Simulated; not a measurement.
A made-up structure of C$_{2}$H$_{5}$BSi, singlet:

```xyz
9
angstrom
B -0.5925 -0.1297 1.0032
C -0.2729 0.9391 -0.2798
Si -0.2994 2.1129 -1.1129
C 0.3034 -1.7893 0.8640
H 0.4756 2.1139 -2.3028
H -1.0713 3.2574 -0.7803
H 1.3810 -1.6130 0.8503
H 0.0225 -2.2738 -0.0731
H 0.0521 -2.4390 1.7008
```

It is relaxed with PBE-D4/def2-SVP and then PBE0-D4/def2-TZVP. Atoms count as bonded within 1.22 times the sum of their covalent radii (H–H: 0.88 Å). The end point is not checked to be a true minimum.

**Question.** Does its bonding change? (A judgement: the text doesn't fix the answer.)

**Answer.** The calculation gives: No: no bond forms or breaks.

Where it ends: The first stage lowers the energy by 5.35 eV in 9 steps. It ends as C₂H₅BSi ([CH3][B][C][SiH2]):
| atom | x (Å) | y (Å) | z (Å) |
| --- | --- | --- | --- |
| B1 | 0.0671 | -0.4534 | 0.2329 |
| C2 | -0.1177 | 0.7456 | -0.3751 |
| Si3 | -0.3517 | 2.2241 | -1.1149 |
| C4 | 0.2860 | -1.8076 | 0.9054 |
| H5 | 0.2833 | 2.6450 | -2.3886 |
| H6 | -1.2243 | 3.3054 | -0.5930 |
| H7 | 1.3455 | -1.9501 | 1.1391 |
| H8 | -0.0055 | -2.6197 | 0.2324 |
| H9 | -0.2842 | -1.9107 | 1.8314 |

Labels in which every atom is bracketed show which atoms are joined, not bond orders.

For scale, one of the runs: PBE0-D4/def2-TZVP relaxation, 160 basis functions, launched by `dft run in.yaml --threads 2 --pin off --events-out ev --progress --plain --max-ram 4352MiB`. Hardware: 2 CPU threads of an Arm Neoverse V2, shared host. Wall time about 28 s.
